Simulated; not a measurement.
Gas-phase electronic energies from the program, PBE0-D4/def2-TZVP geometries. CBS: MP2 limit from def2 TZ/QZ plus the TZ coupled-cluster correction, frozen cores. DFT in def2-TZVPP. B3LYP here is the variant with VWN-RPA as its local correlation; programs differ in this. One conformer a species, not always the lowest.

Reaction (isomerisation): `C=C[SiH](Cl)S[SiH2]Cl` → `C=C[SiH2]S[SiH](Cl)Cl`

`C=C[SiH](Cl)S[SiH2]Cl`:

```xyz
13

C     1.979    0.306   -0.605
C     0.787    0.882   -0.727
Si   -0.287    1.362    0.695
Cl    0.680    0.908    2.450
S    -2.188    0.393    0.594
Si   -1.545   -1.584    0.151
Cl   -1.327   -1.894   -1.868
H     2.570    0.027   -1.473
H     2.411    0.087    0.367
H     0.392    1.069   -1.724
H    -0.611    2.805    0.724
H    -0.246   -1.874    0.794
H    -2.615   -2.488    0.622
```

`C=C[SiH2]S[SiH](Cl)Cl`:

```xyz
13

C    -1.928    0.664   -0.597
C    -1.033    1.010    0.324
Si   -0.314   -0.231    1.490
S     1.834   -0.384    1.313
Si    2.087   -0.660   -0.759
Cl    0.731   -1.980   -1.537
Cl    1.929    1.087   -1.809
H    -2.264   -0.363   -0.709
H    -2.359    1.387   -1.284
H    -0.713    2.048    0.386
H    -0.469    0.169    2.911
H    -0.943   -1.552    1.251
H     3.442   -1.195   -0.980
```

| level | ΔE (kJ/mol) | difference from CCSD(T)/CBS |
| --- | --- | --- |
| PBE-D4 | 4.4 | -1.1 |
| r2SCAN-D4 | 5.0 | -0.5 |
| PBE0-D4 | 5.0 | -0.5 |
| B3LYP-D4 | 4.4 | -1.1 |
| ωB97X-V | 5.0 | -0.5 |
| ωB97M-V | 4.8 | -0.7 |
| B2PLYP | 5.4 | -0.1 |
| PBE | 5.1 | -0.4 |
| r2SCAN | 5.2 | -0.3 |
| PBE0 | 5.7 | 0.2 |
| B3LYP | 5.6 | 0.1 |
| HF/def2-TZVPP | 6.6 | 1.1 |
| MP2/def2-TZVPP | 4.9 | -0.6 |
| SCS-MP2/def2-TZVPP | 5.0 | -0.5 |
| CCSD/def2-TZVPP | 5.6 | 0.1 |
| CCSD(T)/def2-TZVPP | 5.3 | -0.2 |
| HF/def2-QZVPP | 6.7 | 1.2 |
| MP2/def2-QZVPP | 5.1 | -0.4 |
| SCS-MP2/def2-QZVPP | 5.2 | -0.3 |
| HF/CBS(def2) | 6.7 | 1.2 |
| MP2/CBS(def2) | 5.1 | -0.4 |
| CCSD/CBS(def2) | 5.8 | 0.3 |
| CCSD(T)/CBS | 5.5 | 0 |

Largest T1 diagnostic among the species: 0.011.

CCSD(T)/CBS has its own doubt, a few kJ/mol and more with outer-core shells, so smaller differences from it don't rank the levels.

Wall times of runs on species here (13 atoms): PBE0-D4/def2-TZVPP single point (2 runs), 2 to 3.5 s each; B3LYP-D4/def2-TZVPP single point (2 runs), 2.3 to 4.1 s each; r2SCAN-D4/def2-TZVPP single point (2 runs), 2.3 to 4.2 s each; wB97X-V/def2-TZVPP single point (2 runs), 4.2 to 5.5 s each; wB97M-V/def2-TZVPP single point (2 runs), 3.7 to 6 s each; PBE0-D4/def2-TZVP relaxation (2 runs), 24 to 27 s each. They ran on one NVIDIA H100 GPU, with 2 threads of AMD EPYC 7R13. The hosts and some GPUs were shared, and the program was a development build.
